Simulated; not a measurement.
Results of a calculation; reference values are marked as such.
All-electron atom: Fr27+ in [Kr] 4d10 4f14.

Level of theory: Dirac Kohn-Sham, BLYP, spin-unpolarised, spherical densities, finite nucleus; Fermi nuclear charge, rms radius 5.6951 fm (a radial shooting solver on a logarithmic mesh with Libxc functionals).

Energy parts (hartree):
total: -24002.1127
kinetic: 28610.2267
electron-nucleus: -59603.8839
Hartree: 7398.1638
exchange-correlation: -406.6192

Orbitals (lengths in bohr, moments of r in powers of bohr; <r^-3> diverges for s and p1/2):
orbital  occ.  eigenvalue (hartree)       <r^4>  <r^-3>
1s1/2       2             -3743.633   2.627e-07       -
2s1/2       2             -706.4579  0.00003658       -
2p1/2       2             -681.5776  0.00002121       -
2p3/2       4             -574.5440  0.00003684   28910
3s1/2       2             -194.0128    0.001302       -
3p1/2       2             -182.6208    0.001113       -
3p3/2       4             -158.2622    0.001666    7022
3d3/2       4             -139.7029    0.001069    1244
3d5/2       6             -134.6122    0.001203   986.7
4s1/2       2             -66.21159     0.02646       -
4p1/2       2             -61.12901     0.02711       -
4p3/2       4             -54.83328     0.03870    1837
4d3/2       4             -46.57175     0.04071   303.6
4d5/2       6             -45.37678     0.04487   235.7
4f5/2       6             -34.55773     0.04627   57.29
4f7/2       8             -34.25106     0.04831   54.12
5s1/2       0             -31.21922      0.3554       -
5p1/2       0             -29.10899      0.3982       -
5p3/2       0             -27.19374      0.5230   575.7

The highest occupied level is 4f7/2 at -932.02 eV. The density falls to 0.001 e/bohr^3 at r = 1.24 bohr. Summed over all electrons, <r^2> = 5.742 bohr^2, which gives a Langevin (diamagnetic) susceptibility term of -4.55 x 10^-6 cm^3/mol.

The calculation behind this took 0.11 s (wall time) on one thread (processor not recorded).
